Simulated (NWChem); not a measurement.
Molecule: BH$_{4}$SCl; SMILES of its parts BCl.S

```xyz
7

B      0.9567     0.1633     0.0000
H      1.5778     0.0106    -1.0309
H      1.5778     0.0106     1.0309
Cl    -0.2108     1.5643     0.0000
S     -0.1427    -1.5547     0.0000
H     -1.0366    -1.2781     0.9786
H     -1.0366    -1.2781    -0.9786
```
Atoms are numbered in this order, from 1.

All runs: NWChem. Pople sets run with spherical d functions. Geometry: optimised at PBE0/def2-SVP. Ions are spin-unrestricted doublets at the neutral geometry; other ion states weren't tried.

For level Hartree-Fock/6-31+G*:

| Property | Value |
|---|---|
| vertical ionisation energy, ΔSCF (eV) | 9.58 |
| −ε(HOMO) (eV) | 10.98 |

Question: How do the values read with level CAM-B3LYP/6-31+G* instead?

Answer: The vertical ionisation energy, ΔSCF (eV) is 10.22 and the −ε(HOMO) (eV) is 9.09.
